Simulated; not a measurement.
Species: Gd II. Configuration: [Xe] 4f7 5d1 6s1. Calculated with a radial shooting solver on a logarithmic mesh with Libxc functionals: scalar-relativistic Kohn-Sham, PBE, spin-unpolarised, spherical densities, finite nucleus; Fermi nuclear charge, rms radius 5.1569 fm.

Normalised radial functions P(r) = r R(r), r in bohr:

r              4p       4d       5p
0.00124    0.0038   0.0000   0.0014
0.001444   0.0049   0.0000   0.0018
0.001681   0.0063   0.0000   0.0023
0.001957   0.0082   0.0001   0.0030
0.002278   0.0106   0.0001   0.0039
0.002673   0.0140   0.0001   0.0052
0.003112   0.0181   0.0002   0.0067
0.003623   0.0234   0.0003   0.0087
0.004217   0.0303   0.0005   0.0112
0.00491    0.0390   0.0007   0.0144
0.005715   0.0502   0.0010   0.0186
0.006654   0.0644   0.0016   0.0238
0.007746   0.0823   0.0024   0.0305
0.009018   0.1047   0.0036   0.0387
0.0105     0.1323   0.0054   0.0489
0.01222    0.1660   0.0081   0.0614
0.01423    0.2065   0.0121   0.0764
0.01656    0.2540   0.0180   0.0939
0.01928    0.3085   0.0265   0.1140
0.02245    0.3686   0.0387   0.1362
0.02613    0.4322   0.0560   0.1596
0.03067    0.4979   0.0817   0.1837
0.0357     0.5523   0.1152   0.2036
0.04156    0.5897   0.1601   0.2170
0.04838    0.5984   0.2184   0.2196
0.05633    0.5657   0.2916   0.2067
0.06557    0.4791   0.3798   0.1736
0.07634    0.3302   0.4804   0.1174
0.08887    0.1191   0.5870   0.0382
0.1035    -0.1415   0.6878  -0.0588
0.1204    -0.4218   0.7658  -0.1619
0.1402    -0.6754   0.7990  -0.2529
0.1632    -0.8438   0.7630  -0.3091
0.19      -0.8686   0.6365  -0.3082
0.2212    -0.7096   0.4085  -0.2355
0.2575    -0.3633   0.0859  -0.0925
0.2998     0.1247  -0.3022   0.0980
0.3518     0.6907  -0.7250   0.3014
0.4096     1.1580  -1.0744   0.4396
0.4768     1.4524  -1.3112   0.4725
0.5551     1.5206  -1.3973   0.3737
0.6462     1.3777  -1.3302   0.1527
0.7523     1.0950  -1.1426  -0.1463
0.8758     0.7663  -0.8887  -0.4590
1.02       0.4711  -0.6255  -0.7207
1.187      0.2526  -0.3969  -0.8841
1.382      0.1168  -0.2252  -0.9284
1.609      0.0458  -0.1129  -0.8623
1.873      0.0149  -0.0493  -0.7181
2.18       0.0039  -0.0184  -0.5389
2.538      0.0008  -0.0058  -0.3646
2.955      0.0001  -0.0015  -0.2213
3.44       0.0000  -0.0003  -0.1195
4.037      0.0000  0.0000  -0.0541
4.699      0.0000  0.0000  -0.0218
5.471      0.0000  0.0000  -0.0073
6.369      0.0000  0.0000  -0.0020
7.414      0.0000  0.0000  -0.0004
8.632      0.0000  0.0000  -0.0001
10.05      0.0000  0.0000  0.0000
11.7       0.0000  0.0000  0.0000

4p: eigenvalue -282.74 eV, 2 radial nodes at r = 0.0955, 0.289 bohr, <r> = 0.585 bohr, 90 % of the charge inside 0.851 bohr. 4d: eigenvalue -154.06 eV, 1 radial node at r = 0.267 bohr, <r> = 0.636 bohr, 90 % of the charge inside 0.955 bohr. 5p: eigenvalue -33.597 eV, 3 radial nodes at r = 0.0946, 0.278, 0.701 bohr, <r> = 1.56 bohr, 90 % of the charge inside 2.28 bohr.

Time and hardware: the run behind this took 0.21 s (wall time) on one thread (processor not recorded).
